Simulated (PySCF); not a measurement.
Compound: C7H7NOS.
Atom-mapped SMILES: `[CH2:1]=[CH:2][c:3]1[cH:4][o:5][c:6]([NH2:7])[cH:8][c:9]1=[S:10]`

Geometry (GFN2-xTB, Å), atoms numbered from 1 in this order:
```xyz
17
C7H7NOS angstrom
C     -3.0403    0.5846   -0.8791
C     -2.2613   -0.1952   -0.1417
C     -0.8103   -0.1177   -0.0428
C     -0.0492    0.5340   -0.9487
O      1.2993    0.6315   -0.9043
C      1.9431    0.0159    0.1107
N      3.2981    0.1224    0.0164
C      1.2784   -0.6755    1.0762
C     -0.1384   -0.7843    1.0646
S     -0.9492   -1.6049    2.2508
H     -2.6584    1.3844   -1.4918
H     -4.1082    0.4537   -0.8849
H     -2.6981   -0.9566    0.4908
H     -0.4456    1.0483   -1.8104
H      3.6608    0.8148   -0.6173
H      3.8444   -0.0898    0.8319
H      1.8278   -1.1537    1.8698
```

Definitions: NICS(0) = −σiso at the ring centroid; NICS(1) = −σiso and NICS(1)zz = −σzz at ±1 Å along the ring normal z. Level: GIAO PBE0/pcSseg-1 (PySCF, non-relativistic, gas phase) on the GFN2-xTB geometry, one conformer.

Ring bond lengths (Å), with Mayer bond orders in brackets: C3–C4 1.351 (1.66), C4–O5 1.353 (0.98), O5–C6 1.350 (1.02), C6–C8 1.361 (1.49), C8–C9 1.421 (1.20), C9–C3 1.457 (1.04).

Question: What do the NICS probes read (ppm)?

Answer: 
| ring | type | NICS(0) | NICS(1), two faces | NICS(1)zz, two faces | rms pucker (Å) | centre to ring atoms, mean (Å) |
| --- | --- | --- | --- | --- | --- | --- |
| C3–C4–O5–C6–C8–C9 | 6-membered ring with O; bonds drawn aromatic by RDKit's count | 0.7 | -3.1 / -3.3 | -3.6 / -3.7 | 0.00 | 1.38 |

Question: What can be read from them?

Answer: 
- C3–C4–O5–C6–C8–C9: mean NICS(1)zz -3.6 ppm, shielded. That is too small in size for a clear verdict by the NICS criterion.

Question: What does the geometric index give? HOMA = 1 − mean of α(R − Ropt)² over the ring bonds, with Krygowski's 1993 parameters (CC: Ropt 1.388 Å, α 257.7 Å⁻²; CO: Ropt 1.265 Å, α 157.38 Å⁻²).

Answer: 
- C3–C4–O5–C6–C8–C9: HOMA 0.27; the largest term is that of C9–C3, α(R − Ropt)² = 1.22. The geometric and the magnetic index point the same way.

Question: What is the mean of the two in-plane components of NICS at the second NICS(1) probe listed for ring C3–C4–O5–C6–C8–C9, 1 Å off the ring?

Answer: The isotropic value is a third of the trace: (3 × -3.3 − (-3.7))/2 = -3.1 ppm.

Question: List the ring angles and the Hirshfeld charges of the ring atoms.

Answer: 
- C3–C4–O5–C6–C8–C9: C3 118.1° (-0.021 e), C4 125.1° (+0.047 e), O5 117.8° (-0.057 e), C6 122.1° (+0.146 e), C8 121.3° (-0.113 e), C9 115.5° (0.000 e); sum 720.0° against 720° for a flat convex ring.

Time and hardware: the PBE0/pcSseg-1 NMR shielding run behind this (17 atoms in its input) took 2 min of wall time on one thread of Intel Xeon at 2.7 GHz, with a peak memory of 0.94 GiB. The host was shared, so the time is rough.
